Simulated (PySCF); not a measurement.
Job file and geometry (Å, from GFN2-xTB) of an NMR shielding run on `C#C[Si@@H]1[SiH2][SiH2]C[Si@@H]1O`, C3H10OSi4, PySCF, GIAO PBE0/pcSseg-1 NMR shielding, non-relativistic, gas phase; density fitting, a coarse starting grid and PySCF grid level 2 are the driver's defaults:

```
$ OMP_NUM_THREADS=1 python probes_run.py task.json out

{"job": {"kind": "nmr", "xc": "PBE0", "basis": "pcSseg-1"}, "charge": 0, "multiplicity": 1}
C      3.089835     1.819702    -0.251230
C      2.340462     1.070635     0.320695
Si     1.097068    -0.055096     1.119344
Si     0.814356    -2.000765    -0.155051
Si    -1.350724    -1.694082    -0.946016
C     -1.707665     0.165471    -0.670469
Si    -1.009020     0.922819     0.947124
O     -1.010856     2.555913     0.902390
H      3.762866     2.466764    -0.738040
H      1.631461    -0.215024     2.485110
H      1.816417    -2.173018    -1.216229
H      0.954509    -3.229483     0.641271
H     -1.605778    -2.003362    -2.360727
H     -2.352967    -2.457928    -0.187057
H     -1.274799     0.712962    -1.512339
H     -2.781067     0.342397    -0.730471
H     -1.952762     0.728314     2.046190
H     -0.470097     3.050098     0.293849
```

Question: Write the output of this run.

Answer: 
```
coarse grid: 17040 points
cycle   1  E = -1352.5555318687  dE =  6.839e-01  |g| = 8.270e-01  |ddm| = 4.027e+00
cycle   2  E = -1352.3781730776  dE =  1.774e-01  |g| = 1.244e+00  |ddm| = 2.340e+00
cycle   3  E = -1352.6904492434  dE = -3.123e-01  |g| = 1.312e-01  |ddm| = 1.725e+00
cycle   4  E = -1352.6935161330  dE = -3.067e-03  |g| = 5.116e-02  |ddm| = 1.710e-01
cycle   5  E = -1352.6941508382  dE = -6.347e-04  |g| = 1.229e-02  |ddm| = 6.385e-02
cycle   6  E = -1352.6941932831  dE = -4.244e-05  |g| = 3.177e-03  |ddm| = 2.002e-02
cycle   7  E = -1352.6941960284  dE = -2.745e-06  |g| = 7.918e-04  |ddm| = 4.355e-03
final grid: 146256 points
cycle   8  E = -1352.7495279383  dE = -2.311e-05  |g| = 7.470e-03  |ddm| = 2.731e-02
cycle   9  E = -1352.7495146270  dE =  1.331e-05  |g| = 1.088e-02  |ddm| = 1.732e-02
cycle  10  E = -1352.7495395466  dE = -2.492e-05  |g| = 1.302e-03  |ddm| = 1.098e-02
cycle  11  E = -1352.7495398707  dE = -3.241e-07  |g| = 5.664e-04  |ddm| = 1.430e-03
cycle  12  E = -1352.7495399476  dE = -7.690e-08  |g| = 1.666e-04  |ddm| = 5.131e-04
cycle  13  E = -1352.7495399544  dE = -6.765e-09  |g| = 3.121e-05  |ddm| = 1.740e-04
cycle  14  E = -1352.7495399546  dE = -2.156e-10  |g| = 9.390e-06  |ddm| = 4.625e-05
converged SCF energy = -1352.7495399546

GIAO shielding tensors (ppm)
atom      isotropic    diamagn.    paramagn.     s11        s22        s33       span
  0 C       79.445     260.603    -181.158     -5.619     -2.430    246.385    252.005
  1 C      102.864     262.411    -159.547      5.479     12.098    291.015    285.536
  2 Si     461.740     881.798    -420.058    425.388    472.826    487.007     61.619
  3 Si     468.925     881.108    -412.182    446.779    461.708    498.289     51.510
  4 Si     429.239     880.263    -451.024    399.699    414.334    473.685     73.986
  5 C      187.198     260.697     -73.499    171.115    191.260    199.219     28.104
  6 Si     346.124     878.200    -532.077    279.955    350.491    407.925    127.970
  7 O      314.147     387.079     -72.932    282.754    313.505    346.180     63.426
  8 H       29.716      33.239      -3.523     24.389     24.589     40.171     15.781
  9 H       27.496      28.502      -1.006     23.467     25.262     33.761     10.294
 10 H       28.135      29.412      -1.277     24.424     25.741     34.240      9.817
 11 H       28.314      29.007      -0.693     24.418     25.559     34.966     10.548
 12 H       27.452      28.661      -1.209     23.600     25.027     33.729     10.128
 13 H       27.840      28.982      -1.142     24.039     25.548     33.933      9.894
 14 H       31.722      34.292      -2.569     27.779     29.361     38.027     10.247
 15 H       30.821      30.003       0.818     25.230     28.224     39.009     13.779
 16 H       26.267      29.080      -2.812     22.778     25.056     30.969      8.191
 17 H       30.533      32.758      -2.225     22.340     26.556     42.704     20.365
```

Size and cost of the density-fitted run: 214 basis functions, 2.5 min wall time (110 s CPU) on 1 thread of an Intel Xeon, shared host; peak memory 1 GiB.
